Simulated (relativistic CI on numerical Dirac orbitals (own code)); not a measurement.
# Rn XX: computed level list

Method of calculation: Dirac-Coulomb-Breit CI, orbitals from a KLI potential per configuration, model QED, unscaled Slater integrals (own radial code, finite nucleus).

Configurations in the expansion (outside the closed core [Kr] 4d10): 4f14 5s2 5p5, 4f14 5s 5p6, 4f14 5s2 5p4 5d, 4f14 5s 5p5 5d, 4f14 5s2 5p4 5f, 4f13 5s2 5p6, 4f14 5s 5p5 5f, 4f14 5s2 5p4 5g, 4f14 5s2 5p4 6s, 4f14 5p6 5d, 4f14 5s 5p4 5d2, 4f14 5s 5p5 5g, 4f14 5p5 5d2, 4f14 5p4 5d3, 4f14 5p4 5d2 5f, 4f13 5p6 5d2. Double excitations out of closed p, d and f shells are left out; levels of such configurations are missing from the list, as are those of other unlisted configurations, and high levels can miss mixing partners. These lack a partner that the ground configuration has and come out too high: 4f14 5s2 5p4 5g, 4f14 5s2 5p4 6s.

The lowest level is 4f14 5s2 5p5 2P°_3/2, with 100 % of that term; Hund's rules for 4f14 5s2 5p5 give 2P° with J = 3/2, in agreement.

```
No.    Configuration  Term    J   E (eV)    %     Next component (%)  Lifetime (s)
  1     4f14 5s2 5p5   2P°  3/2    0.000  100                                     
  2     4f14 5s2 5p5   2P°  1/2   39.690   99                             1.60e-06
  3  4f14 5s2 5p4 5d    4D  3/2   78.618   38                  32 2D      8.91e-10
  4  4f14 5s2 5p4 5d    4P  1/2   79.448   43                  25 2P      1.84e-10
  5  4f14 5s2 5p4 5d    4D  5/2   79.566   47                  18 2D      1.27e-08
  6  4f14 5s2 5p4 5d    4F  7/2   81.201   34                  28 2F      1.02e-02
  7  4f14 5s2 5p4 5d    2P  1/2   84.965   44      25 4f14 5s 5p6 2S      5.80e-10
  8  4f14 5s2 5p4 5d    2D  3/2   85.794   60                  18 4F      4.45e-09
  9  4f14 5s2 5p4 5d    2F  7/2   85.887   50                  39 4D      3.96e-04
 10  4f14 5s2 5p4 5d    4F  9/2   86.483   70                  30 2G      1.07e-03
 11  4f14 5s2 5p4 5d    2D  5/2   93.563   51                  24 4P      2.19e-09
 12  4f14 5s2 5p4 5d    2D  3/2   96.303   36                  27 2P      4.36e-12
 13  4f14 5s2 5p4 5d    2D  5/2   97.880   39                  24 2F      3.24e-12
 14      4f14 5s 5p6    2S  1/2   98.704   54  30 4f14 5s2 5p4 5d 4P      3.89e-12
 15  4f14 5s2 5p4 5d    4D  1/2  115.598   78                  17 2P      3.79e-10
 16  4f14 5s2 5p4 5d    4D  3/2  118.095   36                  26 4F      2.96e-09
 17  4f14 5s2 5p4 5d    4F  5/2  120.667   44                  37 2F      4.23e-11
 18  4f14 5s2 5p4 5d    2G  7/2  121.285   59                  24 2F      3.00e-06
 19  4f14 5s2 5p4 5d    4D  7/2  124.167   41                  39 4F      1.78e-06
 20  4f14 5s2 5p4 5d    2P  3/2  126.206   51                  26 4P      1.45e-10
 21  4f14 5s2 5p4 5d    2F  5/2  127.262   49                  23 4P      4.54e-09
 22  4f14 5s2 5p4 5d    2G  9/2  127.580   70                  29 4F      2.86e-06
 23  4f14 5s2 5p4 5d    2D  5/2  128.967   57                  27 4P      1.47e-11
 24  4f14 5s2 5p4 5d    2S  1/2  130.470   49                  20 4P      8.00e-13
 25  4f14 5s2 5p4 5d    2P  3/2  131.066   60                  15 2D      1.01e-12
 26  4f14 5s2 5p4 5d    2F  7/2  131.307   78                  10 4F      2.44e-06
 27  4f14 5s2 5p4 5d    2D  5/2  131.350   61                  28 2F      9.26e-13
 28     4f13 5s2 5p6   2F°  7/2  139.231  100                             9.33e-08
 29  4f14 5s2 5p4 5d    2D  3/2  139.735   70                  14 4F      2.08e-12
 30  4f14 5s2 5p4 5d    2P  1/2  144.100   79                  19 2S      1.14e-12
```

Energies count from the lowest computed level; ° marks odd parity; lifetimes are radiative, by E1, M1, E2, M2, E3 decay to levels of this space only.

The mean weight of the leading LS term, summed over parents, in these 30 levels is 58 %, and that of the leading jj configuration (from the same eigenvectors) 91 %, so jj coupling describes them better and the LS labels are nominal.

At this charge energies of transitions that change n are usually good to better than 1 %, and those within a shell (Δn = 0) to a few per cent.

LS names give the leading component of a level, which can be under half, so a name can repeat, a term be missing and a line seem to break the LS rules.

Cost: the run behind this took 2.5 s (wall time) on one thread of Intel Xeon Platinum 8375C (Ice Lake). The host was shared, so the time is rough.
